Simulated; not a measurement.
`C[N]([GeH3])BF` + `C[SiH](O)S` → `C[Si](O)(S)BF` + `C[NH][GeH3]`  (formal exchange of groups at a B–N bond)

Program: an electronic-structure code. Geometries: PBE0-D4/def2-TZVP. ΔE: electronic, gas phase. CCSD(T)/CBS is the MP2 limit (def2-TZVPP, def2-QZVPP) plus CCSD(T) − MP2 in def2-TZVPP, frozen cores. DFT in def2-TZVPP. B3LYP here is the variant with VWN-RPA as its local correlation; programs differ in this. For Ge outer-core shells are correlated without core-valence functions, which leaves a few kJ/mol of doubt a bond. Scalar relativity is left out up to krypton. Each species was taken in one conformer, which may not be the lowest.

```json
{"level": "PBE-D4", "ΔE (kcal/mol)": "40.1", "difference from CCSD(T)/CBS": "-3.2"}
{"level": "r2SCAN-D4", "ΔE (kcal/mol)": "43.0", "difference from CCSD(T)/CBS": "-0.3"}
{"level": "PBE0-D4", "ΔE (kcal/mol)": "41.5", "difference from CCSD(T)/CBS": "-1.8"}
{"level": "PBE", "ΔE (kcal/mol)": "40.1", "difference from CCSD(T)/CBS": "-3.2"}
{"level": "r2SCAN", "ΔE (kcal/mol)": "43.0", "difference from CCSD(T)/CBS": "-0.3"}
{"level": "PBE0", "ΔE (kcal/mol)": "41.5", "difference from CCSD(T)/CBS": "-1.8"}
{"level": "B3LYP", "ΔE (kcal/mol)": "42.6", "difference from CCSD(T)/CBS": "-0.7"}
{"level": "HF/def2-TZVPP", "ΔE (kcal/mol)": "44.2", "difference from CCSD(T)/CBS": "0.9"}
{"level": "MP2/def2-TZVPP", "ΔE (kcal/mol)": "45.4", "difference from CCSD(T)/CBS": "2.1"}
{"level": "CCSD/def2-TZVPP", "ΔE (kcal/mol)": "43.9", "difference from CCSD(T)/CBS": "0.6"}
{"level": "HF/def2-QZVPP", "ΔE (kcal/mol)": "44.2", "difference from CCSD(T)/CBS": "0.9"}
{"level": "MP2/def2-QZVPP", "ΔE (kcal/mol)": "45.1", "difference from CCSD(T)/CBS": "1.8"}
{"level": "SCS-MP2/def2-QZVPP", "ΔE (kcal/mol)": "44.4", "difference from CCSD(T)/CBS": "1.1"}
{"level": "HF/CBS(def2)", "ΔE (kcal/mol)": "44.3", "difference from CCSD(T)/CBS": "1.0"}
{"level": "MP2/CBS(def2)", "ΔE (kcal/mol)": "44.8", "difference from CCSD(T)/CBS": "1.5"}
{"level": "CCSD/CBS(def2)", "ΔE (kcal/mol)": "43.3", "difference from CCSD(T)/CBS": "0.0"}
{"level": "CCSD(T)/CBS", "ΔE (kcal/mol)": "43.3", "difference from CCSD(T)/CBS": "0"}
```

Largest T1 diagnostic among the species: 0.013.

From PBE to PBE0 (25 % exact exchange), in def2-TZVPP and without D4, ΔE moves by +1.4 kcal/mol.

CCSD(T)/CBS has its own doubt, a few kJ/mol and more with outer-core shells, so smaller differences from it don't rank the levels.

Wall times of runs on species here (10 to 12 atoms): PBE-D4/def2-TZVPP single point (4 runs), 1.9 to 3.6 s each on 2 to 4 threads, plus one NVIDIA H100 GPU for one of the runs; r2SCAN-D4/def2-TZVPP single point (4 runs), 2.2 to 7 s each on 2 to 4 threads, plus one NVIDIA H100 GPU for one of the runs; PBE0-D4/def2-TZVP relaxation (4 runs), 25 to 42 s each on 2 to 4 threads, plus one NVIDIA H100 GPU for one of the runs; PBE0-D4/def2-TZVP vibrational analysis (3 runs), 2.5 to 2.8 min each on 2 to 4 threads. They ran on various AMD EPYC, Arm Neoverse and Intel Xeon processors (where recorded). Some hosts and some GPUs were shared, so the times are rough. The program was a development build.
